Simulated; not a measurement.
Valence configurations of Po. All-electron calculation, Dirac Kohn-Sham, LDA (Slater exchange, Perdew-Wang correlation), spin-unpolarised, spherical densities, finite nucleus; open shells fill j = l - 1/2 first; Fermi nuclear charge, rms radius 5.5628 fm. Program: a radial shooting solver on a logarithmic mesh with Libxc functionals. Energies are relative to [Hg] 6p4; eigenvalues in eV.

valence                     E (eV)  e(4f5/2)  e(4f7/2)  e(5d3/2)  e(5d5/2)  e(6p1/2)
[Hg] 6p4                     0.000   -175.55   -169.57   -34.709   -31.251    -7.350
[Xe] 4f14 5d10 6s1.5 6p4.5   5.943   -176.54   -170.56   -35.625   -32.156    -7.803
[Xe] 4f14 5d10 6s1 6p5      12.002   -177.51   -171.53   -36.515   -33.034    -8.238
[Xe] 4f14 5d9.5 6s2 6p4.5   13.617   -178.76   -172.77   -37.102   -33.573    -8.051
[Xe] 4f14 5d10 6p6          24.448   -179.39   -173.41   -38.227   -34.725    -9.064
[Xe] 4f14 5d9 6s2 6p5       28.145   -181.98   -175.99   -39.477   -35.878    -8.740
[Xe] 4f14 5d9 6s1 6p6       41.200   -183.86   -177.87   -41.182   -37.561    -9.571
[Xe] 4f13.5 5d10 6s2 6p4.5  84.768   -185.97   -179.90   -38.117   -34.488    -8.091
[Xe] 4f13 5d10 6s2 6p5      174.49   -196.54   -190.40   -41.571   -37.771    -8.829
[Xe] 4f13 5d9 6s2 6p6       208.17   -203.15   -197.00   -46.400   -42.459   -10.196

NIST lists [Hg] 6p4 as the ground configuration; this level of theory agrees among the configurations tried. The energies are those of spherical spin-averaged densities, not of single terms.

Run times: 10 timed runs behind this took 0.21 to 0.22 s of wall time each (median 0.22 s), on one thread (processor not recorded).
